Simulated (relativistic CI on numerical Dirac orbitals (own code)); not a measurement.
# Th⁷⁶⁺: sensitivity of the levels to the model

Base calculation: Dirac-Coulomb-Breit CI, orbitals from a KLI potential per configuration, a model potential for QED, unscaled Slater integrals.

Configuration list (outside the closed core [Ne]): 3s2 3p2, 3s2 3p 3d, 3s 3p3, 3s2 3d2, 3p4, 3s 3p2 3d, 3p2 3d2, 3s 3p 3d2, 3p3 3d, 3s2 3d 4s, 3s2 3d 4p, 3s2 3p 4s, 3s 3p 3d 4s, 3p3 4s, 3s2 3p 4p, 3s 3p 3d 4p. Levels of other configurations are missing.

Variants: (1) Breit term removed; (2) one mean potential for all configurations. Shifts of the energy above 3s2 3p2 3P_0, in eV, for the lowest level and the first level of each name with at least 55 % of one term (blank where a level changes its place among those of its configuration and J or its character, or is not in the variant):

| Level | Base | Δ(1) | Δ(2) |
| --- | --- | --- | --- |
| 3s2 3p2 3P_0 | 0.00 | 0.00 | 0.00 |
| 3s2 3p2 3P_1 | 921.16 | +9.65 | +0.01 |
| 3s2 3p2 1D_2 | 932.61 | +10.66 | +0.01 |
| 3s2 3p 3d 3F°_2 | 1202.91 | +12.99 | -0.30 |
| 3s2 3p2 3P_2 | 1863.83 | +19.38 | +0.03 |
| 3s2 3p2 1S_0 | 1890.02 | +18.25 | +0.03 |
| 3s 3p3 3D°_3 | 2088.58 | +13.04 | +0.22 |
| 3s 3p3 3P°_0 | 2100.26 | +11.38 | +0.15 |
| 3s2 3p 3d 3P°_0 | 2185.62 | +18.78 | -0.19 |
| 3s 3p2 3d 5D_0 | 2335.16 | +11.42 | -0.02 |
| 3s2 3p 3d 3F°_4 | 2342.42 | +27.07 | -0.30 |
| 3s2 3p 3d 3D°_3 | 2382.43 | +26.52 | -0.31 |
| 3s2 3p 3d 1P°_1 | 2396.84 | +25.02 | -0.30 |
| 3s 3p2 3d 3G_5 | 2565.51 | +20.83 | -0.06 |

At this charge energies of transitions that change n are usually good to better than 1 %, and those within a shell (Δn = 0) to a few per cent.

Ionisation energy from the two ground configurations alone: base 10786.1 eV; Breit term removed 10808.2 eV. The NIST ASD value (theoretical) is 10790 eV.

LS names give the leading component of a level, which can be under half, so a name can repeat, a term be missing and a line seem to break the LS rules.

Run times: 3 timed runs behind this took 0.29 to 0.47 s of wall time each, on one thread (processor not recorded).
